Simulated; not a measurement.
Born–Oppenheimer molecular dynamics of Cl2H2OSi (6 atoms, charge 0, multiplicity 1). It starts at the highest image of a converged band. Of that band: Neighbouring images differ by up to 1.5 eV, so the band resolves the path poorly. A vibrational analysis at the climbing image gives one clearly imaginary mode, 915i cm⁻¹: a first-order saddle point.

These are results of RKS PBE0-D4/def2-SVP, not measurements.

```
ensemble                      : NVE (velocity Verlet)
time step                     : 0.5 fs
steps asked                   : 200
starting velocities drawn for : 300 K
seed                          : 5536
```

First frame:

```xyz
6
Properties=species:S:1:pos:R:3
Si -0.468 -0.055 0.519
H 0.897 0.006 1.383
Cl 2.067 0.048 0.270
O -1.000 1.274 -0.283
H -1.198 1.208 -1.226
Cl -0.915 -1.709 -0.643
```

Q: How far do the bonds stretch over the last three quarters of this one trajectory? (Pairs bonded in most of those frames.)

A: 
```json
{"bond": "Si1–O4", "mean (Å)": "1.659", "spread (Å)": "0.021", "shortest": "1.62", "longest": "1.69"}
{"bond": "Si1–Cl6", "mean (Å)": "2.146", "spread (Å)": "0.070", "shortest": "2.05", "longest": "2.24"}
{"bond": "H2–Cl3", "mean (Å)": "1.323", "spread (Å)": "0.066", "shortest": "1.27", "longest": "1.55"}
{"bond": "O4–H5", "mean (Å)": "0.970", "spread (Å)": "0.031", "shortest": "0.92", "longest": "1.02"}
```

Pairs bonded in part of these frames only: Si1–H2 11 %, Si1–Cl3 26 %.

Mean temperature of the second half: 1046 K. The conserved energy stayed within 0.32 meV per atom of its start (net change 0.13 meV per atom), so the integration is sound. The kinetic energy rose, since the run started high on the potential surface and went downhill. It ends in pieces (ClH + ClHOSi), so much of that is their flight and rotation, not heat. A run of 0.1 ps of so small a system gives no equilibrium averages. The orbitals stay closed-shell, which can raise the energy where a bond breaks towards radicals; this wasn't checked here.

Run time: 8 min on 1 thread of Arm Neoverse V1 (shared host), peak memory 0.16 GiB.
